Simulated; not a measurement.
The numbers below are computed, except where a source is named.
Problem. Ionisation of the dubnium ion Db2+, [Rn] 5f14 6d2 7s1, to Db3+, [Rn] 5f14 6d2, under several functionals. Scalar-relativistic Kohn-Sham, spin-polarised, spherical densities, finite nucleus; open shells are filled with parallel spins first (spin-orbit coupling, left out, can overturn this in heavy ions); a radial shooting solver on a logarithmic mesh with Libxc functionals. Known Delta-SCF values: AM05 25.263 eV. What does exchange-only PBE give, and what is its highest occupied eigenvalue?

Solution. 24.724 eV by Delta-SCF; the 6d eigenvalue is -18.657 eV. NIST: 23 eV (theoretical).

Cost: 10 timed runs behind this took 0.34 to 0.37 s of wall time each (median 0.34 s), on one thread (processor not recorded).
